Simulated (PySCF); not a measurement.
Can point charges reproduce the dipole moment of `C1CC(C#N)CC1` (cyclopentanecarbonitrile)?

Coordinates (GFN2-xTB, Å) and charges (e) from the PBE0/pcSseg-1 density (PySCF):

| atom | x | y | z | Mulliken | IAO | Hirshfeld | ESP-fitted |
| --- | --- | --- | --- | --- | --- | --- | --- |
| N1 | 2.747 | 0.626 | -1.567 | -0.2550 | -0.2649 | -0.2419 | -0.4491 |
| C2 | 1.998 | 0.470 | -0.716 | +0.1342 | +0.1399 | +0.0837 | +0.2349 |
| C3 | 1.034 | 0.267 | 0.335 | -0.3444 | -0.1575 | -0.0001 | +0.0904 |
| C4 | -0.156 | 1.240 | 0.174 | -0.1597 | -0.2553 | -0.0595 | -0.1026 |
| C5 | -1.269 | 0.386 | -0.428 | -0.2149 | -0.2604 | -0.0673 | -0.0041 |
| C6 | -1.081 | -0.959 | 0.266 | -0.2376 | -0.2601 | -0.0668 | -0.0013 |
| C7 | 0.435 | -1.159 | 0.250 | -0.1433 | -0.2580 | -0.0591 | -0.0772 |
| H8 | 1.544 | 0.430 | 1.289 | +0.1650 | +0.1719 | +0.0606 | +0.0488 |
| H9 | 0.100 | 2.096 | -0.450 | +0.1451 | +0.1531 | +0.0466 | +0.0518 |
| H10 | -0.459 | 1.610 | 1.155 | +0.1273 | +0.1398 | +0.0440 | +0.0457 |
| H11 | -2.256 | 0.814 | -0.260 | +0.1299 | +0.1430 | +0.0447 | +0.0060 |
| H12 | -1.116 | 0.274 | -1.502 | +0.1285 | +0.1370 | +0.0416 | +0.0404 |
| H13 | -1.442 | -0.897 | 1.295 | +0.1180 | +0.1312 | +0.0384 | +0.0258 |
| H14 | -1.607 | -1.770 | -0.235 | +0.1304 | +0.1442 | +0.0453 | +0.0036 |
| H15 | 0.740 | -1.630 | -0.687 | +0.1426 | +0.1494 | +0.0441 | +0.0629 |
| H16 | 0.780 | -1.789 | 1.069 | +0.1339 | +0.1467 | +0.0457 | +0.0241 |

Problem. Form Σ q r in debye for every column and set it beside the full dipole.

Solution. The full density gives (-3.17, -0.67, 2.78) D, 4.27 D in size; dipole vectors point from the negative to the positive end.

```tsv
scheme	μx	μy	μz	size (D)	share of the full size (%)	angle to the full dipole (°)
Mulliken	-3.32	-0.78	1.86	3.89	91	12
IAO	-2.53	-0.56	2.19	3.39	80	0
Hirshfeld	-2.33	-0.50	1.90	3.05	72	2
ESP-fitted	-3.16	-0.68	2.76	4.25	100	0
```

Problem. Which set comes closest?

Solution. Length of the difference vector: ESP-fitted 0.02 D, IAO 0.87 D, Mulliken 0.93 D, Hirshfeld 1.22 D. Closest: ESP-fitted. The schemes that divide the density aren't constrained to reproduce the dipole.

Problem. What is left for the Hirshfeld atoms' own dipoles?

Solution. The shares of the density sum to the whole, so what Σ q r misses lies in dipoles about the nuclei. The atomic dipoles sum to (-3.17, -0.67, 2.78) − (-2.33, -0.50, 1.90) = (-0.84, -0.17, 0.88) D, 1.22 D in size.

Problem. With the origin at the mean of the coordinates, (0.000, 0.001, -0.001) Å, which are the largest single terms, by size, of the Hirshfeld dipole along the direction of the full one?

Solution. N1 +3.67, C2 -0.81, H13 +0.38, C6 -0.36, H11 +0.30 D; all 16 atoms together +3.05 D. The single terms depend on the origin, their sum doesn't.

Problem. Give the size of the full dipole in other units.

Solution. 4.27 D = 1.679 au = 0.888 e·Å = 14.23 × 10⁻³⁰ C·m.

The structure is a single GFN2-xTB conformer in the gas phase; no vibrational or solvent corrections.

Timing: the PBE0/pcSseg-1 NMR shielding run behind this (16 atoms in its input) took 20 s of wall time on one thread (processor not recorded).
